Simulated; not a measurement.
`[CH3][GaH][CH3]` + `[SiH3]S` → `[CH3][GaH][SiH2]S` + CH₄  (formal exchange of groups at a Ga–C bond)

Computed with an electronic-structure code on PBE0-D4/def2-TZVP structures; ΔE is electronic, products minus reactants. CCSD(T)/CBS is the MP2 limit (def2-TZVPP, def2-QZVPP) plus CCSD(T) − MP2 in def2-TZVPP, frozen cores. This one scheme is used for every species. Functionals use def2-TZVPP. For Ga outer-core shells are correlated without core-valence functions, which leaves a few kJ/mol of doubt a bond. Scalar relativity is left out up to krypton. Each species was taken in one conformer, which may not be the lowest. Close contacts that the SMILES don't draw, and that count in the energies: S···Ga 2.84 Å in `[CH3][GaH][SiH2]S`.

`[CH3][GaH][CH3]`:

Z-matrix (Å, degrees):
```
C
Ga 1 1.971
H 1 1.091 2 112.5
H 1 1.096 2 109.0 3 119.1
H 1 1.092 2 111.5 3 -123.0
C 2 1.971 1 120.1 3 157.3
H 2 1.579 1 120.0 3 -22.6
H 6 1.092 2 111.5 1 33.7
H 6 1.096 2 109.0 1 -84.2
H 6 1.091 2 112.5 1 156.7
```

`[SiH3]S`:

Z-matrix (Å, degrees):
```
Si
S 1 2.137
H 1 1.485 2 111.6
H 1 1.485 2 111.6 3 -122.0
H 1 1.482 2 104.8 3 119.0
H 2 1.344 1 94.7 3 60.9
```

`[CH3][GaH][SiH2]S`:

```xyz
11

C     0.775   -1.157   -1.521
Ga   -0.574   -0.005   -0.668
Si    0.090    1.522    1.009
S    -0.395   -0.318    2.153
H     0.439   -2.195   -1.542
H     1.733   -1.102   -1.004
H     0.925   -0.831   -2.554
H    -2.125   -0.163   -0.868
H    -0.679    2.659    1.584
H     1.533    1.718    1.312
H    -1.724   -0.128    2.098
```

CH₄:

```xyz
5

C     0.000    0.000    0.000
H     0.224    1.064   -0.066
H     0.925   -0.558    0.140
H    -0.486   -0.327   -0.919
H    -0.663   -0.179    0.846
```

CCSD(T)/CBS gives -30.4 kJ/mol.

(1) Another level gave -27.5 kJ/mol. Which?
A. MP2/def2-TZVPP
B. PBE-D4/def2-TZVPP
C. PBE/def2-TZVPP
D. HF/def2-TZVPP

Largest T1 diagnostic among the species: 0.013.

Results:

(1) A. MP2/def2-TZVPP -27.5, PBE-D4 -50.3, HF/def2-TZVPP -4.4, PBE -44.7 kJ/mol.

From PBE to PBE0 (25 % exact exchange), in def2-TZVPP and without D4, ΔE moves by +6.8 kJ/mol. In def2-TZVPP, CCSD(T) changes the Hartree–Fock value by −25.3 kJ/mol (the triples alone add −5.4 kJ/mol) and MP2 changes it by −23.0 kJ/mol. The D4 term adds −9.1 kJ/mol with B3LYP and −5.1 kJ/mol with PBE0; it sums over pairs of atoms, weighted by their polarisabilities, and B3LYP, whose exchange is more repulsive, gets the larger term.

B3LYP here is the variant with VWN-RPA as its local correlation; programs differ in this.

CCSD(T)/CBS has its own doubt, a few kJ/mol and more with outer-core shells, so smaller differences from it don't rank the levels.

Wall-clock times of runs on species here (5 to 11 atoms): PBE-D4/def2-TZVPP single point (4 runs), 0.3 to 2.4 s each on 2 to 4 threads; PBE0-D4/def2-TZVPP single point (4 runs), 0.25 to 3.3 s each on 2 to 4 threads; CCSD(T)/def2-QZVPP single point, 4.8 s on 2 threads; CCSD(T)/def2-TZVPP single point (4 runs), 0.55 s to 2.3 min each on 2 to 4 threads; PBE0-D4/def2-TZVP relaxation (4 runs), 0.85 to 48 s each on 2 to 4 threads; PBE0-D4/def2-TZVP vibrational analysis (3 runs), 1.7 to 84 s each on 2 threads. The processor was Arm Neoverse V2 (where recorded). Some hosts were shared, and the program was a development build.
